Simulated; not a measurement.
All-electron atom: Nb V in [Kr] 4d1.

All-electron calculation, scalar-relativistic Kohn-Sham, PBE, spin-polarised, spherical densities, point nucleus; open shells are filled with parallel spins first (spin-orbit coupling, left out, can overturn this in heavy ions). Program: a radial shooting solver on a logarithmic mesh with Libxc functionals.

Energy parts (hartree):
total: -3816.59637
kinetic: 3929.91445
electron-nucleus: -9131.72821
Hartree: 1502.53130
exchange-correlation: -117.31391

Orbitals (lengths in bohr, moments of r in powers of bohr; <r^-3> diverges for s and p1/2):
[
 {"orbital": "1s up", "occ.": "1", "eigenvalue (hartree)": "-692.9272", "<r^2>": "0.001757", "<r^-3>": "-", "<r^4>": "7.987e-06"},
 {"orbital": "1s down", "occ.": "1", "eigenvalue (hartree)": "-692.9274", "<r^2>": "0.001757", "<r^-3>": "-", "<r^4>": "7.987e-06"},
 {"orbital": "2s up", "occ.": "1", "eigenvalue (hartree)": "-98.42597", "<r^2>": "0.02944", "<r^-3>": "-", "<r^4>": "0.001493"},
 {"orbital": "2s down", "occ.": "1", "eigenvalue (hartree)": "-98.42104", "<r^2>": "0.02944", "<r^-3>": "-", "<r^4>": "0.001493"},
 {"orbital": "2p up", "occ.": "3", "eigenvalue (hartree)": "-88.06939", "<r^2>": "0.02318", "<r^-3>": "2346", "<r^4>": "0.001071"},
 {"orbital": "2p down", "occ.": "3", "eigenvalue (hartree)": "-88.06576", "<r^2>": "0.02318", "<r^-3>": "2346", "<r^4>": "0.001071"},
 {"orbital": "3s up", "occ.": "1", "eigenvalue (hartree)": "-17.85696", "<r^2>": "0.2250", "<r^-3>": "-", "<r^4>": "0.07859"},
 {"orbital": "3s down", "occ.": "1", "eigenvalue (hartree)": "-17.85439", "<r^2>": "0.2249", "<r^-3>": "-", "<r^4>": "0.07856"},
 {"orbital": "3p up", "occ.": "3", "eigenvalue (hartree)": "-14.47194", "<r^2>": "0.2312", "<r^-3>": "384.3", "<r^4>": "0.08758"},
 {"orbital": "3p down", "occ.": "3", "eigenvalue (hartree)": "-14.46904", "<r^2>": "0.2312", "<r^-3>": "384.2", "<r^4>": "0.08751"},
 {"orbital": "3d up", "occ.": "5", "eigenvalue (hartree)": "-8.94227", "<r^2>": "0.2256", "<r^-3>": "50.59", "<r^4>": "0.09961"},
 {"orbital": "3d down", "occ.": "5", "eigenvalue (hartree)": "-8.93768", "<r^2>": "0.2255", "<r^-3>": "50.58", "<r^4>": "0.09940"},
 {"orbital": "4s up", "occ.": "1", "eigenvalue (hartree)": "-3.81564", "<r^2>": "1.460", "<r^-3>": "-", "<r^4>": "3.168"},
 {"orbital": "4s down", "occ.": "1", "eigenvalue (hartree)": "-3.78577", "<r^2>": "1.453", "<r^-3>": "-", "<r^4>": "3.144"},
 {"orbital": "4p up", "occ.": "3", "eigenvalue (hartree)": "-2.90997", "<r^2>": "1.783", "<r^-3>": "56.27", "<r^4>": "4.873"},
 {"orbital": "4p down", "occ.": "3", "eigenvalue (hartree)": "-2.87682", "<r^2>": "1.776", "<r^-3>": "56.77", "<r^4>": "4.847"},
 {"orbital": "4d up", "occ.": "1", "eigenvalue (hartree)": "-1.61233", "<r^2>": "2.991", "<r^-3>": "4.789", "<r^4>": "14.81"},
 {"orbital": "4d down", "occ.": "0", "eigenvalue (hartree)": "-1.57613", "<r^2>": "2.996", "<r^-3>": "4.812", "<r^4>": "14.88"}
]

The highest occupied level is 4d up at -43.874 eV. Summed over all electrons, <r^2> = 20.88 bohr^2, which gives a Langevin (diamagnetic) susceptibility term of -16.5 x 10^-6 cm^3/mol. For comparison, the ionisation energy in NIST's Atomic Spectra Database is 50.573 eV (measured). In exact Kohn-Sham theory the highest level is minus the ionisation energy, but local and semilocal functionals leave it too shallow, through self-interaction and a potential that decays too fast; potentials with the right tail come closer. Spin moment in Bohr magnetons: 1. The density falls to 0.001 e/bohr^3 at r = 3.00 bohr.

Run time: the run behind this took 0.25 s on one thread (processor not recorded).
